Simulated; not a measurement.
Reactions of C3H5AlO, SMILES `O=CC=[CH][AlH2]`.

Calculated with an electronic-structure code (gas phase, PBE0-D4/def2-TZVP geometries, no zero-point term in ΔE). CCSD(T)/CBS is the MP2 limit (def2-TZVPP, def2-QZVPP) plus CCSD(T) − MP2 in def2-TZVPP, frozen cores. This one scheme is used for every species. Double bonds are as drawn, so ΔE can hold a change between cis and trans. DFT in def2-TZVPP. For Ga outer-core shells are correlated without core-valence functions, which leaves a few kJ/mol of doubt a bond. Scalar relativity is left out up to krypton. Each species was taken in one conformer, which may not be the lowest.

| reaction | CCSD(T)/CBS(def2) (eV) |
| --- | --- |
| `O=C/C=[CH]/[AlH2]` + `O[SiH]([SiH3])O[SiH3]` → `[AlH2][SiH]([SiH3])O[SiH3]` + `O=C/C=C\O` | ? |
| `O=C/C=[CH]/[AlH2]` + `[OH][Ga]([F])[Cl]` → `[F][Ga-]1([Cl])[O]C=CC=[O+]1` + `[AlH3]` | -0.90 |
| `O=C/C=[CH]/[AlH2]` + `O[SiH2]F` → `O=CO[SiH2]F` + `C=[CH][AlH2]` | -0.13 |
| `O=C/C=[CH]/[AlH2]` + `C=COB(O)Cl` → `C=[CH][AlH2]` + `O[B-]1(Cl)OC=CC=[O+]1` | -0.49 |
| `O=C/C=[CH]/[AlH2]` + `C/N=C/O` → `C/N=C(/O)C=O` + `C=[CH][AlH2]` | 0.24 |
| `O=C/C=[CH]/[AlH2]` + `N[SiH2]O[SiH3]` → `[AlH2][SiH2]O[SiH3]` + `N/C=C/C=O` | 1.10 |
| `O=C/C=[CH]/[AlH2]` + H₂ → `C=[CH][AlH2]` + `C=O` | ? |

Q: Fill in the missing values. (An estimate is asked.)

A: Computed: `O=C/C=[CH]/[AlH2]` + `O[SiH]([SiH3])O[SiH3]` → `[AlH2][SiH]([SiH3])O[SiH3]` + `O=C/C=C\O`: +1.38 eV; `O=C/C=[CH]/[AlH2]` + H₂ → `C=[CH][AlH2]` + `C=O`: -0.15 eV.

Largest T1 diagnostic: 0.018, for `O=C/C=C\O`.

Wall-clock times of runs on species here (2 to 14 atoms): PBE0-D4/def2-TZVPP single point (19 runs), 0.05 to 10 s each on 2 to 8 threads, plus one NVIDIA H100 GPU for one of the runs; PBE0-D4/def2-TZVP vibrational analysis (16 runs), 0.15 s to 4.3 min each on 2 to 8 threads, plus one NVIDIA H100 GPU for 2 of the runs. They ran on various AMD EPYC, Arm Neoverse and Intel Xeon processors (where recorded). Some hosts and some GPUs were shared with other jobs. The program was a development build.
